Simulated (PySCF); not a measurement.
**How methods differ on the excitation energy of Lr⁺**

Lr⁺ [Rn] 5f14 7s2 (1S) → Lr⁺ [Rn] 5f14 6d1 7s1, s spin flipped, as a difference of total energies. Calculation: PySCF 2.14, in cc-pVDZ-X2C (9s8p6d4f1g, 100 functions); the spin-free X2C one-electron Hamiltonian (Gaussian nucleus). Correlated levels: valence: [Xe] 4f14 5d10 frozen; valence and next inner shell: [Kr] 4d10 4f14 frozen. The calculations carry no spin-orbit coupling.

```tsv
method	excitation energy (eV)
UHF	2.877
PBEsol	3.173
B2PLYP	3.328
M06-L	3.232
MP2 (valence)	3.615
SCS-MP2 (valence)	3.635
MP2 (valence and next inner shell)	3.631
SCS-MP2 (valence and next inner shell)	3.649
```

Question: How much does correlation contribute at MP2 (valence and next inner shell)?

Answer: 3.631 − (2.877) = 0.754 eV, measured against UHF.

The upper determinant mixes two multiplicities, so it lies between the two terms.
